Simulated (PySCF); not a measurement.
Species: cis-Ti(THF)2F4, C8H16F4O2Ti (singlet state).
SMILES: `[F][Ti]([F])([F])([F])(<-[O]1CCCC1)<-[O]1CCCC1`

Method: TDDFT CAM-B3LYP/def2-SVPD, vertical, gas phase, core orbitals frozen in the response in PySCF 2.14.0, density-fitted response routines. Geometry: PBE0-D3(BJ)/def2-SVP; no solvent, vibrations or thermal averaging.

Each state is given a Gaussian of 0.5 eV full width at half maximum, with ε(max) = 2.175×10⁸ f / Δν̃ (Δν̃ the width in cm⁻¹). The width is an assumption, not a result. The curve ends short of the highest state used, and states not computed would add to its high-energy end.

λ (nm), ε (L mol⁻¹ cm⁻¹) and a bar:
```
    188.2        104 ##
    191.1         87 ##
    194.0        121 ##
    196.9        204 ####
    199.8        336 #######
    202.7        524 ##########
    205.6        765 ###############
    208.6       1046 #####################
    211.5       1299 ##########################
    214.4       1473 #############################
    217.3       1518 ##############################
    220.2       1423 ############################
    223.1       1214 ########################
    226.0        946 ###################
    228.9        675 #############
    231.8        444 #########
    234.7        270 #####
    237.6        152 ###
    240.5         80 ##
    243.4         40 #
    246.3         19 
    249.2          8 
    252.1          3 
    255.1          1
```

Q: Locate the maxima and give the states behind the curve.

A: 217 nm (5.72 eV), ε about 1500, made up of S1 (32%), S2 (43%) and S3 (15%) (ε in L mol⁻¹ cm⁻¹; maxima over ε = 5, shares over 10%). At its high-energy end, 6.59 eV, the curve is still rising (ε about 100, from S6 and S9). The states used: S1 5.61 eV (f 0.010); S2 5.71 eV (f 0.012); S3 5.84 eV (f 0.0051); S4 5.93 eV (f 0.0039); S5 6.10 eV (f 0.0006); S6 6.18 eV (f 0.0018); S7 6.80 eV (f 0.0000); S8 6.86 eV (f 0.0003); S9 6.90 eV (f 0.0026); S10 6.97 eV (f 0.0009); S11 6.98 eV (f 0.0005); S12 7.02 eV (f 0.0011); S13 7.16 eV (f 0.0008); S14 7.19 eV (f 0.0034).

Q: On this curve, what absorbance would a 10⁻⁵ mol/L sample give at 193 nm over a 1 cm path?

A: 193 nm is 6.424 eV, where ε is about 100 L mol⁻¹ cm⁻¹, so A = ε c l ≈ 0.001 (Beer–Lambert, with the gas-phase spectrum and the assumed width).

Q: Coming from long wavelengths, where does ε first pass 100 L mol⁻¹ cm⁻¹?

A: At about 240 nm (5.18 eV), 0.43 eV below S1.

Q: What would ε be at 5.72 eV, the highest of these maxima, with half the width (0.25 eV)?

A: About 2300 L mol⁻¹ cm⁻¹ against 1520, a factor of about 1.5; a lone state at its own centre would give exactly 2.

Hardware: 2 threads, Intel Xeon Platinum 8488C (x86_64), on a shared host. Cost: 7.2 min wall, 15 min CPU (with the writing of density and orbital grids), 4.6 GiB resident at most.
